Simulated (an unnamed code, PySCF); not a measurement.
Reaction R1 → P1, each structure at its B3LYP-D3(BJ)/def2-TZVP stationary point, reached from a drawn start; harmonic modes at that level show minima.
R1, BClGeH6O (SMILES B[O][GeH3].Cl) (charge 0, multiplicity 1):
```xyz
10

O      0.367     0.076    -0.035
Ge    -1.408    -0.110     0.352
H     -1.593    -1.595     0.675
H     -2.141     0.312    -0.924
H     -1.698     0.808     1.546
B      1.266     0.861     0.593
H      0.932     1.544     1.520
H      2.390     0.846     0.190
H      0.873    -0.967    -1.451
Cl     1.011    -1.776    -2.464
```
P1, BClGeH6O (SMILES BO.[Cl][GeH3]) (charge 0, multiplicity 1):
```tsv
atom	x (Å)	y (Å)	z (Å)
Ge	-1.1281	-1.5496	1.1512
H	-1.5752	-2.7463	1.9981
H	-1.6390	-1.6292	-0.2875
H	-1.4322	-0.2114	1.8250
Cl	1.0604	-1.7061	1.0420
B	0.9674	1.9203	-1.3844
H	0.2628	2.7502	-1.8727
H	2.1578	1.9353	-1.5110
O	0.3635	0.9471	-0.6718
H	0.9625	0.2897	-0.2889
```

P less R. No zero-point or thermal terms; no spin–orbit coupling. One arrangement of each flexible species, with no search for the lowest. No counterpoise correction.

Correlated levels freeze the cores. In cc and def2 sets filled d and f shells under p-block atoms count as core. CBS(a, b) extrapolates the correlation energy as X⁻³ and adds the Hartree–Fock energy of set b.

The values were computed with the unnamed code with Gaussian orbitals; PySCF for the D3/D4 terms. Each number belongs to the level named beside it.

Question: What is the computed reaction energy (MP2/CBS(def2-TZVPPD, def2-QZVPPD) + ΔCCSD(T)/def2-TZVPPD)?

Answer: -9.7 kcal/mol

Question: Estimate the reaction energy that revPBE-D3(BJ)/def2-TZVPPD returns for this input.

Answer: -10.9 kcal/mol

Question: Predict the reaction energy from CCSD(T)/def2-TZVPPD.

Answer: -8.9 kcal/mol
